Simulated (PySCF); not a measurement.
Identify the unknown among the candidates.

All candidates are C5H6F3P.

| technique | computed result |
| --- | --- |
| Polarisability | 84.9 au [B3LYP/def2-SVPD] |
| 13C NMR | chemical shifts (computed TMS as zero) by class: 168.0 (1 C), 140.8 (1 C), 30.5 (1 C), 21.6 (2 C) ppm [GIAO PBE0/pcSseg-1] |
| UV, strongest line | among the 8 lowest singlet transitions: S2 at 5.58 eV (222 nm, f = 0.116) [TDDFT B3LYP/def2-SVPD] |
| NMR, other nuclei | isotropic shieldings of nuclei other than C and H, by class: 259 (1 F), 288 (1 F), 370 (1 F), 315 (1 P) ppm [GIAO PBE0/pcSseg-1] |
| Rotational structure | rotational constants A, B, C: 2.315, 1.003, 0.849 GHz [GFN2-xTB] |
| Dipole | 2.35 D [B3LYP/def2-SVPD] |

The electronic properties come from PySCF, for the isolated species, density fitting. Levels stand in brackets. The structure is a single GFN2-xTB conformer in the gas phase; no vibrational or solvent corrections. NMR classes are plain means over equivalent atoms (diastereotopic ones count apart unless rotation or inversion swaps them), as if these changed places fast.

Question: Which candidate is it?
A. `CC#CP(C)C(F)(F)F`
B. `C=C(C)PC(F)=C(F)F`
C. `FC(F)=C(F)P1CCC1`

Answer: C. It is `FC(F)=C(F)P1CCC1`. Numbering: `[F:1][C:2]([F:3])=[C:4]([F:5])[P:6]1[CH2:7][CH2:8][CH2:9]1`. 5 carbons fall into 4 classes; from least to most shielded: =CF2 carbon [C2] (168.0 ppm), vinylic C–F carbon [C4] (140.8 ppm), four-membered-ring carbon [C8] (30.5 ppm), ring sp3 carbon bound to phosphorus [C7/C9] (21.6 ppm, 2 C, up to 5.5 ppm apart in this geometry). The other shieldings belong to: 259 ppm, vinyl fluorine [F3]; 288 ppm, vinyl fluorine [F1]; 370 ppm, vinyl fluorine [F5]; 315 ppm, phosphine phosphorus [P6]. The optimised geometry has point group C1 and is an asymmetric top.

The others, at the same levels:
- `C=C(C)PC(F)=C(F)F` fails: it has 5 carbon classes against 4; its computed 13C shifts are 168.2 (1 C), 153.2 (1 C), 142.3 (1 C), 130.5 (1 C), 27.2 (1 C) ppm, rotational constant A is 2.160 GHz (against 2.315 GHz) and smallest rotational constant is 0.747 GHz (against 0.849 GHz).
- `CC#CP(C)C(F)(F)F` fails: it has 5 carbon classes against 4; its computed 13C shifts are 141.4 (1 C), 114.3 (1 C), 78.7 (1 C), 12.9 (1 C), 6.1 (1 C) ppm, rotational constant A is 2.076 GHz (against 2.315 GHz) and smallest rotational constant is 0.760 GHz (against 0.849 GHz).

Each candidate is one conformer, not necessarily the lowest. The conformers computed, where there is a choice (atom-mapped SMILES and torsion angles):
- `[F:1][C:2]([F:3])=[C:4]([F:5])[P:6]1[CH2:7][CH2:8][CH2:9]1`: C2–C4–P6–C7 -69°
- `[CH2:1]=[C:2]([CH3:3])[PH:4][C:5]([F:6])=[C:7]([F:8])[F:9]`: C1–C2–P4–C5 100°, C2–P4–C5–F6 75°
- `[CH3:1][C:2]#[C:3][P:4]([CH3:5])[C:6]([F:7])([F:8])[F:9]`: C3–P4–C6–F7 71°

Cost: 5 timed runs behind this (inputs of 15 atoms) took 33 s to 1.9 min of wall time each (median 66 s), on one thread of Arm Neoverse V2 (where recorded). Among them: TDDFT B3LYP/def2-SVPD, 44 s; PBE0/pcSseg-1 NMR shielding (3 runs), 33 s to 1.9 min each. Each time covers all that its run computed. Some hosts were shared with other jobs.
